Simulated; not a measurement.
Program: an electronic-structure code.

Input file:

```yaml
crystal:
  periodic: [false, false, false]
  atoms:
    - { symbol: C, position_ang: [-0.325361, 1.119032, -0.791483] }
    - { symbol: B, position_ang: [-0.28993, -0.356805, -0.263128] }
    - { symbol: C, position_ang: [0.565906, -0.824499, 0.969016] }
    - { symbol: Cl, position_ang: [-1.275432, -1.59316, -1.091195] }
    - { symbol: H, position_ang: [0.711075, 1.454219, -1.019735] }
    - { symbol: H, position_ang: [-0.665462, 1.788952, 0.030179] }
    - { symbol: H, position_ang: [-0.96348, 1.288856, -1.678453] }
    - { symbol: H, position_ang: [-0.09074, -1.280151, 1.741598] }
    - { symbol: H, position_ang: [1.263265, -1.635658, 0.66658] }
    - { symbol: H, position_ang: [1.153359, -0.011786, 1.43952] }
magnetization:
  spin_polarized: true
basis:
  gaussian: { orbitals: def2-SVP }
hamiltonian:
  xc: pbe
  dispersion: d4
neb:
  order_check: false
  images: 5
  f_tol: 0.03
  max_iterations: 8
  max_displacement: 0.5
  optimiser: lbfgs
  final_atoms:
    - { symbol: C, position: [-0.38746388, 1.12560689, -0.72038919] }
    - { symbol: B, position: [-0.18154408, -0.37975844, -0.32923627] }
    - { symbol: C, position: [0.55145263, -0.84673983, 0.97687253] }
    - { symbol: Cl, position: [-0.81700738, -1.63021215, -1.43211949] }
    - { symbol: H, position: [0.5163989, 1.43207167, -1.29820941] }
    - { symbol: H, position: [-0.42565241, 1.79704586, 0.16165133] }
    - { symbol: H, position: [-1.25939684, 1.31136646, -1.37655417] }
    - { symbol: H, position: [-0.22037578, -0.87804864, 1.78194298] }
    - { symbol: H, position: [0.99004744, -1.861268, 0.91818371] }
    - { symbol: H, position: [1.31674141, -0.12106381, 1.32075699] }
  initial_path: idpp
```

Run as:

```bash
$ dft run input.yaml --threads 2 --pin off --max-ram 3072MiB --backend cpu --events-out ev --progress --plain --runs-dir out
```

Q: What does the program answer?

A: The program refused the input.

```
Error: 10 input errors — fix all and re-run
  1. invalid value for `neb.final_atoms`: atom 0 takes position alone, and under basis.gaussian position_ang alone
  2. invalid value for `neb.final_atoms`: atom 1 takes position alone, and under basis.gaussian position_ang alone
  3. invalid value for `neb.final_atoms`: atom 2 takes position alone, and under basis.gaussian position_ang alone
  4. invalid value for `neb.final_atoms`: atom 3 takes position alone, and under basis.gaussian position_ang alone
  5. invalid value for `neb.final_atoms`: atom 4 takes position alone, and under basis.gaussian position_ang alone
  6. invalid value for `neb.final_atoms`: atom 5 takes position alone, and under basis.gaussian position_ang alone
  7. invalid value for `neb.final_atoms`: atom 6 takes position alone, and under basis.gaussian position_ang alone
  8. invalid value for `neb.final_atoms`: atom 7 takes position alone, and under basis.gaussian position_ang alone
  9. invalid value for `neb.final_atoms`: atom 8 takes position alone, and under basis.gaussian position_ang alone
 10. invalid value for `neb.final_atoms`: atom 9 takes position alone, and under basis.gaussian position_ang alone
```

Timing: the PBE-D4/def2-SVP path search behind this (10 atoms in its input) lasted 0.02 s of wall time on 2 threads of Intel Xeon 6975P-C (Granite Rapids). The host was shared with other jobs. The program was a development build.
